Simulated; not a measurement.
Problem. Coherent X-ray form factor from a spherical all-electron density. Method: Dirac Kohn-Sham, PBE, spin-unpolarised, spherical densities, finite nucleus; Fermi nuclear charge, rms radius of each element as measured or else 0.836 A^(1/3) + 0.57 fm; computed with a radial shooting solver on a logarithmic mesh with Libxc functionals.

| sin(theta)/lambda (1/angstrom) | f0 (electrons) |
|---|---|
| 0.05 | 83.186 |
| 0.1 | 80.910 |
| 0.15 | 77.587 |
| 0.2 | 73.717 |
| 0.25 | 69.720 |
| 0.3 | 65.861 |
| 0.4 | 58.928 |
| 0.5 | 53.008 |
| 0.6 | 47.898 |
| 0.8 | 39.653 |
| 1 | 33.406 |
| 1.25 | 27.313 |
| 1.5 | 22.573 |
| 2 | 16.641 |

The species is in the configuration that NIST lists as its ground one. Which atom or ion scatters so?

Solution. The radium ion Ra4+, [Hg] 6p4. Extrapolating in s^2 from the first two rows gives f0(0) = 83.9, near the electron count 84; among species with that count, the fall with angle is slower the higher Z, and the table is that of Z = 88; from so few rows the species is fixed only to a neighbour or two.

The calculation behind this took 0.18 s of wall time on one thread (processor not recorded).
